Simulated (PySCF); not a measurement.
## ³³S chemical shifts

- GIAO PBE0/pcSseg-1 shieldings
- geometry from GFN2-xTB
- code: PySCF 2.14
- no solvent model, fast rotation and ring inversion assumed for equivalent nuclei, no relativistic terms, one computed conformer

Shieldings were converted by a linear fit to measured shifts: ³³S (scatter 33.3 ppm rms vs sulfate, solution or neat liquid). A few per cent of atoms miss by over 2 rms, more outside the fitted compound classes.

**Question.** Give the ³³S shifts of `O=S(=O)(O)c1ccc(S)cc1`, `F[SiH2]S[SiH2]F`.

**Answer.** 
```csv
compound,environment,δ (ppm)
[O:1]=[S:2](=[O:3])([OH:4])[c:5]1[cH:6][cH:7][c:8]([SH:9])[cH:10][cH:11]1,S2: sulfonyl sulfur,-25
[O:1]=[S:2](=[O:3])([OH:4])[c:5]1[cH:6][cH:7][c:8]([SH:9])[cH:10][cH:11]1,S9: thiol sulfur,-302
F[SiH2]S[SiH2]F,sulfur bonded to 2 Si,-468
```

**Question.** Match the shifts 469, -237, -395, -480, -526 ppm to `CS[SiH2][C@H](F)[SiH3]`, `CCS[Si@H](F)[SiH3]`, `CS[SiH2][SiH2]CF`, `CCN[SiH2][C@H](C)C(C)=S`, `CSc1ccpc(C#N)n1`.

**Answer.** 469: CCN[SiH2][C@H](C)C(C)=S (thione sulfur); -237: CSc1ccpc(C#N)n1 (sulfide sulfur); -395: CCS[Si@H](F)[SiH3] (sulfur bonded to C, Si); -480: CS[SiH2][C@H](F)[SiH3] (sulfur bonded to C, Si); -526: CS[SiH2][SiH2]CF (sulfur bonded to C, Si).

Timing: 7 timed runs behind this (PBE0/pcSseg-1 NMR shielding; inputs of 9 to 24 atoms) took 26 to 88 s of wall time each (median 43 s), on one thread of various Arm Neoverse and Intel Xeon processors. The hosts were shared with other jobs, which can slow a run.
